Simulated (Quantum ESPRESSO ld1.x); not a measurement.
Input file for ld1.x (Quantum ESPRESSO 7.5):

```
 &input
    zed=92.0,
    iswitch=1,
    rel=1,
    lsd=1,
    dft='SLA-NOC',
    config='[Rn] 5f3',
    prefix='ld1',
    max_out_wfc=37,
    file_charge='ld1.rho',
 /
```

Command: `OMP_NUM_THREADS=1 ld1.x < ld1.in > ld1.out`

It prints:

```
     Program LD1 v.7.5 starts

     --------------------------- All-electron run ----------------------------

     scalar relativistic calculation

     atomic number is 92.00
     dft =SLA-NOC   lsd =1 sic =0 latt =0  beta=0.20 tr2=1.0E-14
     Exchange-correlation= SLA-NOC
                           (   1   0   0   0   0   0   0)
     mesh =2141 r(mesh) =  99.30654 a.u. xmin = -8.00 dx = 0.00800
     1 Ry =  13.60569312 eV, c = 137.03599908

     n l     nl                  e(Ry)          e(Ha)          e(eV)
     1 0     1S 1( 1.00)     -8529.0809     -4264.5405   -116044.0577
     2 0     2S 1( 1.00)     -1596.0138      -798.0069    -21714.8739
     2 1     2P 1( 3.00)     -1325.8056      -662.9028    -18038.5042
     3 0     3S 1( 1.00)      -404.0683      -202.0341     -5497.6292
     3 1     3P 1( 3.00)      -329.1125      -164.5562     -4477.8030
     4 0     4S 1( 1.00)      -104.0372       -52.0186     -1415.4989
     4 1     4P 1( 3.00)       -79.5632       -39.7816     -1082.5121
     3 2     3D 1( 5.00)      -264.2177      -132.1088     -3594.8647
     5 0     5S 1( 1.00)       -24.3752       -12.1876      -331.6411
     5 1     5P 1( 3.00)       -16.8026        -8.4013      -228.6107
     4 2     4D 1( 5.00)       -54.9982       -27.4991      -748.2885
     6 0     6S 1( 1.00)        -5.1474        -2.5737       -70.0343
     5 2     5D 1( 5.00)        -8.8696        -4.4348      -120.6768
     4 3     4F 1( 7.00)       -28.9424       -14.4712      -393.7820
     6 1     6P 1( 3.00)        -3.3018        -1.6509       -44.9231
     5 3     5F 1( 3.00)        -1.8484        -0.9242       -25.1485
     1 0     1S 2( 1.00)     -8529.0811     -4264.5406   -116044.0603
     2 0     2S 2( 1.00)     -1596.0131      -798.0065    -21714.8644
     2 1     2P 2( 3.00)     -1325.8050      -662.9025    -18038.4960
     3 0     3S 2( 1.00)      -404.0490      -202.0245     -5497.3666
     3 1     3P 2( 3.00)      -329.0926      -164.5463     -4477.5325
     4 0     4S 2( 1.00)      -104.0225       -52.0113     -1415.2982
     4 1     4P 2( 3.00)       -79.5496       -39.7748     -1082.3268
     3 2     3D 2( 5.00)      -264.2018      -132.1009     -3594.6490
     5 0     5S 2( 1.00)       -24.3008       -12.1504      -330.6288
     5 1     5P 2( 3.00)       -16.7050        -8.3525      -227.2835
     4 2     4D 2( 5.00)       -54.9833       -27.4916      -748.0855
     6 0     6S 2( 1.00)        -5.0064        -2.5032       -68.1162
     5 2     5D 2( 5.00)        -8.7462        -4.3731      -118.9980
     4 3     4F 2( 7.00)       -28.9213       -14.4606      -393.4938
     6 1     6P 2( 3.00)        -3.1854        -1.5927       -43.3397
     5 3     5F 2( 0.00)        -1.7138        -0.8569       -23.3180

     final scf error:  3.2E-15 reached in  35 iterations

     Etot =  -55908.251813 Ry,  -27954.125906 Ha, -760670.517207 eV
     Total magnetization:    3.00 Bohr mag.

     Ekin =   65840.473553 Ry,   32920.236777 Ha,  895805.278237 eV
     Encl = -141517.363413 Ry,  -70758.681707 Ha,-1925441.818174 eV
     Eh   =   20664.098551 Ry,   10332.049275 Ha,  281149.383545 eV
     Exc  =    -895.460504 Ry,    -447.730252 Ha,  -12183.360815 eV

     normalization and overlap integrals

     s(1S/1S) =  1.000000  <r> =   0.0136  <r2> =    0.0003  r(max) =   0.0081
     s(1S/2S) = -0.054185
     s(1S/3S) = -0.023679
     s(1S/4S) = -0.012033
     s(1S/5S) = -0.006045
     s(1S/6S) = -0.002723
     s(2S/2S) =  1.000000  <r> =   0.0573  <r2> =    0.0039  r(max) =   0.0481
     s(2S/3S) = -0.015601
     s(2S/4S) = -0.007536
     s(2S/5S) = -0.003740
     s(2S/6S) = -0.001680
     s(2P/2P) =  1.000000  <r> =   0.0534  <r2> =    0.0035  r(max) =   0.0413
     s(2P/3P) = -0.011749
     s(2P/4P) = -0.005410
     s(2P/5P) = -0.002567
     s(2P/6P) = -0.001046
     s(3S/3S) =  1.000000  <r> =   0.1479  <r2> =    0.0250  r(max) =   0.1362
     s(3S/4S) = -0.005599
     s(3S/5S) = -0.002669
     s(3S/6S) = -0.001189
     s(3P/3P) =  1.000000  <r> =   0.1522  <r2> =    0.0269  r(max) =   0.1395
     s(3P/4P) = -0.004592
     s(3P/5P) = -0.002093
     s(3P/6P) = -0.000847
     s(4S/4S) =  1.000000  <r> =   0.3203  <r2> =    0.1157  r(max) =   0.3055
     s(4S/5S) = -0.001953
     s(4S/6S) = -0.000847
     s(4P/4P) =  1.000000  <r> =   0.3452  <r2> =    0.1353  r(max) =   0.3257
     s(4P/5P) = -0.001566
     s(4P/6P) = -0.000618
     s(3D/3D) =  1.000000  <r> =   0.1384  <r2> =    0.0224  r(max) =   0.1142
     s(3D/4D) = -0.003378
     s(3D/5D) = -0.001358
     s(5S/5S) =  1.000000  <r> =   0.6670  <r2> =    0.4972  r(max) =   0.6327
     s(5S/6S) = -0.000560
     s(5P/5P) =  1.000000  <r> =   0.7520  <r2> =    0.6347  r(max) =   0.7020
     s(5P/6P) = -0.000400
     s(4D/4D) =  1.000000  <r> =   0.3583  <r2> =    0.1477  r(max) =   0.3283
     s(4D/5D) = -0.001134
     s(6S/6S) =  1.000000  <r> =   1.4626  <r2> =    2.3860  r(max) =   1.3421
     s(5D/5D) =  1.000000  <r> =   0.8850  <r2> =    0.8896  r(max) =   0.7979
     s(4F/4F) =  1.000000  <r> =   0.3548  <r2> =    0.1474  r(max) =   0.2843
     s(4F/5F) = -0.000544
     s(6P/6P) =  1.000000  <r> =   1.7824  <r2> =    3.5580  r(max) =   1.6003
     s(5F/5F) =  1.000000  <r> =   1.4134  <r2> =    2.4210  r(max) =   1.0642
     s(1S/1S) =  1.000000  <r> =   0.0136  <r2> =    0.0003  r(max) =   0.0081
     s(1S/2S) = -0.054185
     s(1S/3S) = -0.023680
     s(1S/4S) = -0.012032
     s(1S/5S) = -0.006056
     s(1S/6S) = -0.002708
     s(2S/2S) =  1.000000  <r> =   0.0573  <r2> =    0.0039  r(max) =   0.0481
     s(2S/3S) = -0.015602
     s(2S/4S) = -0.007535
     s(2S/5S) = -0.003748
     s(2S/6S) = -0.001671
     s(2P/2P) =  1.000000  <r> =   0.0534  <r2> =    0.0035  r(max) =   0.0413
     s(2P/3P) = -0.011749
     s(2P/4P) = -0.005410
     s(2P/5P) = -0.002574
     s(2P/6P) = -0.001032
     s(3S/3S) =  1.000000  <r> =   0.1479  <r2> =    0.0250  r(max) =   0.1362
     s(3S/4S) = -0.005599
     s(3S/5S) = -0.002674
     s(3S/6S) = -0.001182
     s(3P/3P) =  1.000000  <r> =   0.1522  <r2> =    0.0269  r(max) =   0.1395
     s(3P/4P) = -0.004592
     s(3P/5P) = -0.002099
     s(3P/6P) = -0.000835
     s(4S/4S) =  1.000000  <r> =   0.3203  <r2> =    0.1157  r(max) =   0.3055
     s(4S/5S) = -0.001956
     s(4S/6S) = -0.000842
     s(4P/4P) =  1.000000  <r> =   0.3452  <r2> =    0.1353  r(max) =   0.3257
     s(4P/5P) = -0.001570
     s(4P/6P) = -0.000610
     s(3D/3D) =  1.000000  <r> =   0.1384  <r2> =    0.0224  r(max) =   0.1142
     s(3D/4D) = -0.003378
     s(3D/5D) = -0.001364
     s(5S/5S) =  1.000000  <r> =   0.6661  <r2> =    0.4959  r(max) =   0.6327
     s(5S/6S) = -0.000558
     s(5P/5P) =  1.000000  <r> =   0.7506  <r2> =    0.6324  r(max) =   0.7020
     s(5P/6P) = -0.000396
     s(4D/4D) =  1.000000  <r> =   0.3582  <r2> =    0.1476  r(max) =   0.3283
     s(4D/5D) = -0.001138
     s(6S/6S) =  1.000000  <r> =   1.4685  <r2> =    2.4066  r(max) =   1.3421
     s(5D/5D) =  1.000000  <r> =   0.8829  <r2> =    0.8856  r(max) =   0.7979
     s(4F/4F) =  1.000000  <r> =   0.3547  <r2> =    0.1473  r(max) =   0.2843
     s(4F/5F) = -0.000540
     s(6P/6P) =  1.000000  <r> =   1.7981  <r2> =    3.6231  r(max) =   1.6132
     s(5F/5F) =  1.000000  <r> =   1.4358  <r2> =    2.5167  r(max) =   1.0642

     ------------------------ End of All-electron run ------------------------
```

Run on one thread of a shared host, so times are rough (Intel(R) Xeon(R) Processor @ 2.60GHz): 1.1 s of CPU time, 1.1 s wall, 35 iterations on 2141 mesh points.
